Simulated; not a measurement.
The gradient vanishes at this geometry of SnF4.

```xyz
5

F     -1.1554    -1.5519     0.1099
Sn     0.0167     0.0975    -0.6285
F     -1.0518     1.5482    -0.0021
F      0.3603    -0.8415     1.1648
F      1.8303     0.7477    -0.6442
```
Charge 0, spin multiplicity 3.

Problem. Is this stationary point a minimum or a saddle point for r2SCAN/def2-TZVP with def2 ECPs, unrestricted as run? Give the evidence from the Hessian.

Solution. Minimum. Vibrational wavenumbers (cm⁻¹): 50, 126, 143, 163, 268, 346, 497, 587, 624. At this level the state lies 89.8 kcal/mol above the end found at multiplicity 1. At this point <S²> = 2.01. Spin–orbit coupling is left out, which matters for heavy atoms.
